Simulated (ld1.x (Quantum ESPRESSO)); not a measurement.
# PBE RRKJ dataset for protactinium (Pa), scalar-relativistic all-electron reference.

| Item | Value |
| --- | --- |
| Element | Pa (Z = 91) |
| Generator | ld1.x (Quantum ESPRESSO) 7.5 |
| Type | norm-conserving RRKJ (Kleinman–Bylander form) |
| Functional | PBE |
| Relativity | scalar-relativistic |
| Frozen core | [Xe] 4f14 |
| Valence charge | 23 |
| Reference configuration | 5d10 5f2 6s2 6p6 6d1 7s0 7p0 (charge +2) |
| Partial waves | 6s (bound): rc 2.55 bohr; 6p (bound): rc 3.20 bohr; 5d (bound): rc 1.30 bohr; 5f (bound): rc 1.45 bohr |
| Local potential | all-electron potential smoothed inside 1.90 bohr (lloc = -1) |
| Core correction | a·sin(br)/r model core inside 0.65 bohr |
| rho0 | 0.01 |

Occupied shells without a wave of their own: 6d. They enter only through the test configuration that unscreens the potential, and ld1.x also counts them in the model core charge.

Poles of the logarithmic derivatives, all-electron (AE) and pseudo (PS). s: poles at 0.3 (AE) and -1.6, 0.6 (PS) Ry. p: poles at -2.5, 1.7 (AE) and -2.5, 0.4, 3.1 (PS) Ry. d: poles at -0.5, 3.7 (AE) and -0.4, 4.1 (PS) Ry. f: poles at -1.0, 1.9 (AE) and -1.0, 2.0 (PS) Ry. Test radius 3.52 bohr.

- Cutoffs needed: 90 Ry and 120 Ry (the cutoffs (Ry, on a coarse ladder) from which the occupation-weighted sum of valence levels, in a spherical-Bessel basis at the reference potential, stays within 10 and 1 mRy of its value at 400 Ry)
- Ghost test: ghost state, extra bound levels that the all-electron valence spectrum of the same l lacks: s at -23.0 eV; a true bound ghost makes a file unfit for plane-wave use (spherical-Bessel basis up to 400 Ry, 20 bohr box)
- Configuration tests: 4 of 7 tests not solved or not reliable; not counted: 5d10 5f1 6s2 6p6 6d2 7s2 7p0 (solver errors, printed error -4319 eV); 5d10 5f2 6s2 6p5 6d1 7s2 7p0 (solver errors, printed error -11.7 eV); 5d10 5f2 6s2 6p6 6d0 7s2 7p0 (solver errors, printed error -10.6 eV); 1 more

Note: ghost state, extra bound levels that the all-electron valence spectrum of the same l lacks: s at -23.0 eV. A true bound ghost makes a file unfit for plane-wave use. The potential misses its own reference levels by up to 0.7 eV. ld1.x takes every shell without a wave as core, so the model core holds the 6d electrons as well and exchange and correlation see them twice. This cancels in the reference configuration, but the file is broken for other ones, and its errors say nothing about a proper core correction.

The run behind this needed 4.2 s of wall time on one thread (processor not recorded).
